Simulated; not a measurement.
Xe4+, 50 electrons, occupied as [Kr] 4d10 5s2 5p2 (the NIST ground configuration).

Method: scalar-relativistic Kohn-Sham, PBE, spin-polarised, spherical densities, finite nucleus; open shells are filled with parallel spins first (spin-orbit coupling, left out, can overturn this in heavy ions); Fermi nuclear charge, rms radius 4.7859 fm; computed with a radial shooting solver on a logarithmic mesh with Libxc functionals.

Energy parts (eV):
total: -202536.974
kinetic: 212982.098
electron-nucleus: -487866.564
Hartree: 77385.002
exchange-correlation: -5037.509

Orbitals (lengths in bohr, moments of r in powers of bohr; r(max) is where P^2 peaks):
orbital,occ.,eigenvalue (eV),<r>,r(max)
1s up,1,-34418.58,0.02666,0.01716
1s down,1,-34418.47,0.02666,0.01716
2s up,1,-5396.859,0.1146,0.09696
2s down,1,-5396.812,0.1146,0.09696
2p up,3,-4847.690,0.1003,0.07780
2p down,3,-4847.603,0.1003,0.07780
3s up,1,-1141.566,0.3064,0.2789
3s down,1,-1141.477,0.3064,0.2789
3p up,3,-964.1693,0.3044,0.2728
3p down,3,-964.0664,0.3043,0.2728
3d up,5,-701.0684,0.2808,0.2259
3d down,5,-700.9702,0.2808,0.2259
4s up,1,-244.3980,0.7161,0.6608
4s down,1,-244.1768,0.7160,0.6609
4p up,3,-188.1609,0.7638,0.6929
4p down,3,-187.9235,0.7631,0.6931
4d up,5,-106.0893,0.8714,0.7471
4d down,5,-105.7196,0.8677,0.7469
5s up,1,-62.6520,1.711,1.569
5s down,1,-60.5653,1.705,1.556
5p up,2,-48.7505,1.935,1.761
5p down,0,-46.5704,1.942,1.752

The highest occupied level is 5p up at -48.751 eV. The density falls to 0.001 e/bohr^3 at r = 3.42 bohr. The electron density at the nucleus is 2.807e+05 e/bohr^3 (large components only).

Timing: the run behind this took 0.27 s (wall time) on one thread (processor not recorded).
